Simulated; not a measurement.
A set of 12 reactions (ligand exchange), with CCSD(T)/CBS values in kJ/mol:

```tsv
reaction	ΔE
`C[BH][SbH2]` + HCl → `Cl[BH][SbH2]` + CH₄	-91.0
`N[Si](O)(Cl)Cl` + NH₃ → `N[Si](N)(Cl)Cl` + H₂O	33.6
`CN(C)[CH2][AlH2]` + `NB(O)F` → `OB(F)[NH][AlH2]` + `CN(C)C`	-123.4
`[SiH3][O][Ga]([Cl])[Cl]` + `[OH][AlH2]` → `[AlH2][O][SiH3]` + `[OH][Ga]([Cl])[Cl]`	-9.7
`[SiH3]CC=[Se]` + `N=C(N)[SeH]` → `N=C(N)[Se][SiH3]` + `CC=[Se]`	-61.3
`I[SiH]1C=CN1` + NH₃ → `N[SiH]1C=CN1` + HI	26.9
`F[SiH2][GaH2]` + `N[SiH3]` → `F[SiH2]N[SiH3]` + `[GaH3]`	-75.7
`CC[O][Ti]([F])([F])[F]` + HBr → `[F][Ti]([F])([F])[Br]` + `CCO`	6.5
`F[SiH2]NC[SiH3]` + `CN[SiH3]` → `CN([SiH3])[SiH2]F` + `NC[SiH3]`	-12.8
`B[SiH](Cl)BN` + `NC=O` → `NBNC=O` + `B[SiH2]Cl`	-78.8
`[CH3][AlH][O][SiH2]O` + `N[SiH2][AlH2]` → `O[SiH2]N[SiH2][AlH2]` + `[CH3][AlH][OH]`	56.5
`F[SiH2]C(F)S` + `CBO` → `CBO[SiH2]F` + `FCS`	-119.1
```

Isolated molecules relaxed with PBE0-D4/def2-TZVP; ΔE leaves out vibrations. CBS: MP2 limit from def2 TZ/QZ plus the TZ coupled-cluster correction, frozen cores. This one scheme is used for every species. Functionals use def2-TZVPP. B3LYP here is the variant with VWN-RPA as its local correlation; programs differ in this. Elements past krypton have def2 core potentials. For Br, Ga, I, Sb, Se, Ti outer-core shells are correlated without core-valence functions, which leaves a few kJ/mol of doubt a bond. Scalar relativity is left out up to krypton. Each species was taken in one conformer, which may not be the lowest.

**Question.** Give the mean, mean absolute and largest difference (level minus CCSD(T)/CBS, kJ/mol) for: PBE-D4, r2SCAN-D4, PBE0-D4, B2PLYP, r2SCAN, PBE0, B3LYP, HF/def2-TZVPP, MP2/def2-TZVPP, CCSD/def2-TZVPP, MP2/def2-QZVPP, SCS-MP2/def2-QZVPP, HF/CBS(def2), MP2/CBS(def2). (Estimate.)

**Answer.** The program gave:
```
             level  mean  mean absolute  largest
            PBE-D4   4.6            7.4     19.2
         r2SCAN-D4   0.7            3.5     -6.8
           PBE0-D4   2.6            4.4     10.5
            B2PLYP  -1.1            3.5     -8.0
            r2SCAN   0.5            3.9     -8.0
              PBE0   2.1            4.5     13.0
             B3LYP   0.1            4.5    -10.8
     HF/def2-TZVPP  -5.2           10.4    -27.8
    MP2/def2-TZVPP  -1.8            2.6     -9.4
   CCSD/def2-TZVPP  -0.8            4.0    -10.6
    MP2/def2-QZVPP  -1.7            2.5     -8.5
SCS-MP2/def2-QZVPP  -2.1            3.3     -8.6
      HF/CBS(def2)  -5.6           10.9    -30.2
     MP2/CBS(def2)  -1.3            2.7      8.2
```

The largest T1 diagnostic in the set is 0.022, for `[F][Ti]([F])([F])[Br]` (customary mark 0.02).

CCSD(T)/CBS is a level of theory with its own doubt, and the functionals carry their triple-zeta basis error, so these figures describe this set and don't rank the functionals.

Wall-clock times of runs on species here (2 to 15 atoms): PBE-D4/def2-TZVPP single point (47 runs), 0.25 to 16 s each on 2 to 4 threads, plus one NVIDIA H100 GPU for one of the runs; r2SCAN-D4/def2-TZVPP single point (47 runs), 0.45 to 17 s each on 2 to 4 threads, plus one NVIDIA H100 GPU for one of the runs; PBE0-D4/def2-TZVP relaxation (47 runs), 0.65 s to 3.5 min each on 2 to 4 threads, plus one NVIDIA H100 GPU for 3 of the runs; PBE0-D4/def2-TZVP vibrational analysis (38 runs), 0.8 s to 5.3 min each on 2 to 4 threads, plus one NVIDIA H100 GPU for 2 of the runs. They ran on various AMD EPYC, Arm Neoverse and Intel Xeon processors (where recorded). Some hosts and some GPUs were shared with other jobs. The program was a development build.
